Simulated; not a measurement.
# Nudged elastic band run: C₂H₂ClIOSi

input.yaml

```yaml
crystal:
  periodic: [false, false, false]
  atoms:
    - { symbol: Cl, position_ang: [-2.302685, -1.207647, -0.286106] }
    - { symbol: C, position_ang: [-0.792696, -0.424354, -0.101617] }
    - { symbol: C, position_ang: [-0.132466, 0.453637, -0.922546] }
    - { symbol: I, position_ang: [-0.691275, 1.234225, -2.793027] }
    - { symbol: O, position_ang: [1.075992, 0.841269, -0.374031] }
    - { symbol: Si, position_ang: [0.689053, -0.210447, 1.007296] }
    - { symbol: H, position_ang: [1.683174, -1.321447, 1.140667] }
    - { symbol: H, position_ang: [0.563002, 0.577664, 2.273564] }
basis:
  gaussian: { orbitals: def2-SVP }
hamiltonian:
  xc: revpbe
  dispersion: d4
neb:
  order_check: false
  images: 7
  f_tol: 0.05
  max_iterations: 60
  spring: 0.1
  final_atoms:
    - { symbol: Cl, position_ang: [-2.05333137, -1.53434249, -0.60960626] }
    - { symbol: C, position_ang: [-0.71810986, -0.65136701, 0.00052624] }
    - { symbol: C, position_ang: [-0.16088701, 0.44553656, -0.55395189] }
    - { symbol: I, position_ang: [-0.66606222, 1.6123468, -2.23630466] }
    - { symbol: O, position_ang: [0.99810772, 0.81266746, 0.18717072] }
    - { symbol: Si, position_ang: [0.37725975, -0.75039753, 1.62072202] }
    - { symbol: H, position_ang: [1.41163449, -1.72455446, 1.01315254] }
    - { symbol: H, position_ang: [0.90348749, 1.73301069, 0.5224913] }
  initial_path:
    images:
      - { positions_ang: [[-2.302685, -1.207647, -0.286106], [-0.792696, -0.424354, -0.101617], [-0.132466, 0.453637, -0.922546], [-0.691275, 1.234225, -2.793027], [1.075992, 0.841269, -0.374031], [0.689053, -0.210447, 1.007296], [1.683174, -1.321447, 1.140667], [0.563002, 0.577664, 2.273564]] }
      - { positions_ang: [[-2.27366208, -1.26998865, -0.29640872], [-0.79143449, -0.43579408, -0.09314447], [-0.13968798, 0.47015431, -0.88129226], [-0.66292045, 1.28967384, -2.75312373], [1.03103031, 0.82507295, -0.27830909], [0.64231885, -0.23904273, 1.05379142], [1.64294334, -1.3512614, 1.16893805], [0.64351149, 0.65408576, 2.0237488]] }
      - { positions_ang: [[-2.24463916, -1.3323303, -0.30671144], [-0.79017297, -0.44723416, -0.08467194], [-0.14690996, 0.48667162, -0.84003853], [-0.63456589, 1.34512269, -2.71322046], [0.98606862, 0.80887689, -0.18258718], [0.5955847, -0.26763846, 1.10028683], [1.60271267, -1.38107581, 1.1972091], [0.72402098, 0.73050752, 1.77393361]] }
      - { positions_ang: [[-2.21561623, -1.39467195, -0.31701416], [-0.78891146, -0.45867424, -0.07619941], [-0.15413194, 0.50318893, -0.79878479], [-0.60621134, 1.40057153, -2.67331718], [0.94110694, 0.79268084, -0.08686527], [0.54885055, -0.29623419, 1.14678225], [1.56248201, -1.41089021, 1.22548015], [0.80453047, 0.80692928, 1.52411841]] }
      - { positions_ang: [[-2.18659331, -1.4570136, -0.32731688], [-0.78764994, -0.47011432, -0.06772688], [-0.16135392, 0.51970624, -0.75753105], [-0.57785678, 1.45602038, -2.63341391], [0.89614525, 0.77648478, 0.00885664], [0.5021164, -0.32482992, 1.19327767], [1.52225134, -1.44070461, 1.2537512], [0.88503997, 0.88335104, 1.27430322]] }
      - { positions_ang: [[-2.15327783, -1.47634582, -0.39788922], [-0.77026492, -0.51542749, -0.0506636], [-0.16123719, 0.50116382, -0.70663626], [-0.59990814, 1.49510198, -2.5341366], [0.92163587, 0.78553045, 0.05343516], [0.47090224, -0.43122182, 1.30013876], [1.49459713, -1.51166708, 1.19360153], [0.88965185, 1.09576595, 1.08635024]] }
      - { positions_ang: [[-2.11996234, -1.49567804, -0.46846157], [-0.7528799, -0.56074067, -0.03360032], [-0.16112047, 0.4826214, -0.65574147], [-0.6219595, 1.53418359, -2.43485929], [0.94712648, 0.79457612, 0.09801368], [0.43968808, -0.53761372, 1.40699984], [1.46694292, -1.58262954, 1.13345187], [0.89426373, 1.30818087, 0.89839726]] }
      - { positions_ang: [[-2.08664685, -1.51501027, -0.53903392], [-0.73549488, -0.60605384, -0.01653704], [-0.16100374, 0.46407898, -0.60484668], [-0.64401086, 1.57326519, -2.33558198], [0.9726171, 0.80362179, 0.1425922], [0.40847391, -0.64400563, 1.51386093], [1.4392887, -1.653592, 1.0733022], [0.89887561, 1.52059578, 0.71044428]] }
      - { positions_ang: [[-2.05333137, -1.53434249, -0.60960626], [-0.71810986, -0.65136701, 0.00052624], [-0.16088701, 0.44553656, -0.55395189], [-0.66606222, 1.6123468, -2.23630466], [0.99810772, 0.81266746, 0.18717072], [0.37725975, -0.75039753, 1.62072202], [1.41163449, -1.72455446, 1.01315254], [0.90348749, 1.73301069, 0.5224913]] }
```

Launched with:

```bash
$ dft run input.yaml --threads 2 --pin off --max-ram 3072MiB --backend cpu --events-out ev --progress --plain --runs-dir out
```

Output, in part (warnings, iteration lines, the closing report on the highest movable image, with atoms numbered from 0):

```
NEB end point (image 0): max|allowed force component| = 5.835e-3 eV/Å (the criterion of neb.relax_end_points is 1.000e-2)
NEB end point (image 8): max|allowed force component| = 1.454e-2 eV/Å (the criterion of neb.relax_end_points is 1.000e-2)
NEB iter   1: max|band force component| = 1.062e1 eV/Å  barrier→ = 4.4159 eV  barrier← = 2.8680 eV  Δτ_max = 0.1690 Å  (268 SCF iters)
NEB iter   2: max|band force component| = 4.821e0 eV/Å  barrier→ = 2.6905 eV  barrier← = 1.1426 eV  Δτ_max = 0.1764 Å  (243 SCF iters)
NEB iter   3: max|band force component| = 1.703e0 eV/Å  barrier→ = 2.4095 eV  barrier← = 0.8616 eV  Δτ_max = 0.1927 Å  (244 SCF iters)
NEB iter   4: max|band force component| = 1.091e0 eV/Å  barrier→ = 2.3570 eV  barrier← = 0.8091 eV  Δτ_max = 0.0796 Å  (247 SCF iters)
NEB iter   5: max|band force component| = 5.485e-1 eV/Å  barrier→ = 2.3192 eV  barrier← = 0.7713 eV  Δτ_max = 0.0252 Å  (219 SCF iters)
NEB iter   6: max|band force component| = 2.652e-1 eV/Å  barrier→ = 2.3076 eV  barrier← = 0.7597 eV  CI = image 5  Δτ_max = 0.0163 Å  (230 SCF iters)
NEB iter   7: max|band force component| = 8.538e-2 eV/Å  barrier→ = 2.3034 eV  barrier← = 0.7555 eV  CI = image 5  Δτ_max = 0.0075 Å  (232 SCF iters)
NEB iter   8: max|band force component| = 3.900e-2 eV/Å  barrier→ = 2.3027 eV  barrier← = 0.7548 eV  CI = image 5  Δτ_max = 0.0000 Å  (437 SCF iters)
Total energy: -32638.71160352 eV, -1199.4505281160 hartree
Atom 0 at    -2.168278    -1.371803    -0.483813 Å, force     0.017723     0.002860     0.011935 eV/Å
Atom 1 at    -0.661367    -0.631772    -0.119710 Å, force    -0.030501    -0.013812    -0.015679 eV/Å
Atom 2 at    -0.068988     0.414728    -0.780421 Å, force    -0.007288     0.028235    -0.025351 eV/Å
Atom 3 at    -0.818666     1.584939    -2.375510 Å, force     0.005182    -0.005745    -0.003518 eV/Å
Atom 4 at     1.087377     0.816797    -0.152357 Å, force     0.009959     0.002292    -0.025384 eV/Å
Atom 5 at     0.459098    -0.453303     1.386907 Å, force     0.000516    -0.029381     0.039716 eV/Å
Atom 6 at     1.451153    -1.601146     1.427312 Å, force     0.004037    -0.008274    -0.001233 eV/Å
Atom 7 at     0.811770     1.184461     1.041792 Å, force     0.000373     0.023824     0.019513 eV/Å
Dipole moment:     0.045024    -0.058279     0.289658 e Å
```

The forces met the threshold. Another band between the same ends (7 images) ends at a top of the same energy, where a vibrational analysis finds 1 clearly imaginary mode. The orbitals stay closed-shell, which can raise the energy where a bond breaks towards radicals; this wasn't checked here.

Final band (atoms are numbered from 1 in the order of the input):

```
image  path coordinate (Å)  energy (eV)  Si6–H8 (Å)  O5–H8 (Å)
    0                 0.00         0.00        1.50       2.71
    1                 0.44         0.04        1.50       2.63
    2                 0.86         0.20        1.49       2.45
    3                 1.28         0.70        1.49       2.11
    4                 1.68         1.63        1.54       1.71
    5                 2.08         2.30        1.71       1.28
    6                 2.46         1.90        2.07       1.02
    7                 2.84         1.64        2.45       0.99
    8                 3.21         1.55        2.77       0.98
```

The run took 4.5 min on 2 threads of Arm Neoverse N1 (shared host), peak memory 0.17 GiB.
